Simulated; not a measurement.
Problem. Species: Md III. Configuration: [Rn] 5f10 6d1 7s1 7p1 (not the ground configuration). All-electron calculation, Dirac Kohn-Sham, PBE, spin-unpolarised, spherical densities, point nucleus; open shells are shared between the two j in proportion to 2j + 1. Program: a radial shooting solver on a logarithmic mesh with Libxc functionals. Some entries of the table are withheld. Estimate them.

orbital,occ.,eigenvalue (hartree),<r> (bohr),<r^2> (bohr^2)
1s1/2,2,-5375.674,0.01177,0.0001977
2s1/2,2,-1042.500,0.04853,0.002867
2p1/2,2,-1007.444,0.03875,0.001933
2p3/2,4,-780.7043,0.05031,0.003089
3s1/2,2,-271.6722,0.1271,0.01867
3p1/2,2,-255.8899,0.1188,(1)
3p3/2,4,-202.3671,0.1395,(2)
3d3/2,4,-178.6364,0.1196,0.01678
3d5/2,6,-168.4606,0.1255,0.01835
4s1/2,2,-73.79374,0.2741,0.08500
4p1/2,2,(3),0.2711,0.08389
4p3/2,4,(4),0.3103,0.1094
4d3/2,4,-40.76863,0.3037,0.1062
4d5/2,6,-38.19874,0.3148,0.1139
4f5/2,6,-23.50143,0.2970,0.1024
4f7/2,8,-22.78307,0.3023,0.1060
5s1/2,2,-18.06941,0.5554,0.3450
5p1/2,2,-15.06264,0.5716,0.3672
5p3/2,4,-11.23487,0.6527,0.4782
5d3/2,4,-6.90333,0.7094,0.5710
5d5/2,6,-6.33491,0.7362,0.6150
6s1/2,2,-3.45764,1.192,1.584
6p1/2,2,-2.51482,1.306,1.913
6p3/2,4,-1.83933,1.539,2.654
5f5/2,4.28571,(5),0.9695,1.117
5f7/2,5.71429,(6),0.9942,1.176
6d3/2,0.4,-0.80465,(7),5.053
7s1/2,1,-0.78372,2.844,8.995
6d5/2,0.6,-0.75153,(8),5.575
7p1/2,0.333333,-0.57724,3.319,12.27
7p3/2,0.666667,-0.48369,3.814,16.18

Solution. 
(1) 3p1/2 <r^2> (bohr^2): 0.01662
(2) 3p3/2 <r^2> (bohr^2): 0.02264
(3) 4p1/2 eigenvalue (hartree): -66.52290
(4) 4p3/2 eigenvalue (hartree): -51.92472
(5) 5f5/2 eigenvalue (hartree): -1.51676
(6) 5f7/2 eigenvalue (hartree): -1.42556
(7) 6d3/2 <r> (bohr): 2.102
(8) 6d5/2 <r> (bohr): 2.209

Cost: the calculation behind this needed 0.25 s on one thread (processor not recorded).
